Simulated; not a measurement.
Reactions of C₂H₆ClNSi (`NC=C[SiH2]Cl`).

Program: an electronic-structure code. Geometries: PBE0-D4/def2-TZVP. ΔE: electronic, gas phase. CCSD(T)/CBS adds triple-zeta CCSD(T) − MP2 to the extrapolated MP2 energy (def2 sets, frozen cores). This one scheme is used for every species. Double bonds are as drawn, so ΔE can hold a change between cis and trans. For Ge outer-core shells are correlated without core-valence functions, which leaves a few kJ/mol of doubt a bond. Scalar relativity is left out up to krypton. Each species was taken in one conformer, which may not be the lowest.

| reaction | HF/CBS(def2) (kcal/mol) | CCSD(T)/CBS(def2) (kcal/mol) |
| --- | --- | --- |
| `N/C=C/[SiH2]Cl` + `C[SiH2]S[SiH3]` → `C[SiH2]S[SiH2]Cl` + `N/C=C/[SiH3]` | 3.7 | 2.0 |
| `N/C=C/[SiH2]Cl` + `O[SiH](O)/C=C/[SiH3]` → `O[SiH](O)/C=C\[SiH2]Cl` + `N/C=C/[SiH3]` | 3.2 | 0.8 |
| `N/C=C/[SiH2]Cl` + `S[CH2][GeH3]` → `N/C=C/[SiH3]` + `S[CH2][GeH2][Cl]` | 5.5 | 6.2 |
| `N/C=C/[SiH2]Cl` + NH₃ → `N/C=C\N` + `[SiH3]Cl` | 18.8 | 20.0 |
| `N/C=C/[SiH2]Cl` + H₂O → `O/C=C/[SiH2]Cl` + NH₃ | 5.0 | 6.1 |

Largest T1 diagnostic: 0.012, for `N/C=C/[SiH3]`.

Wall-clock times of runs on species here: PBE0-D4/def2-TZVP vibrational analysis (8 runs), 0.8 s to 2.4 min each. They ran on 2 to 4 threads of various AMD EPYC, Arm Neoverse and Intel Xeon processors (where recorded). Some shared hosts; development build.
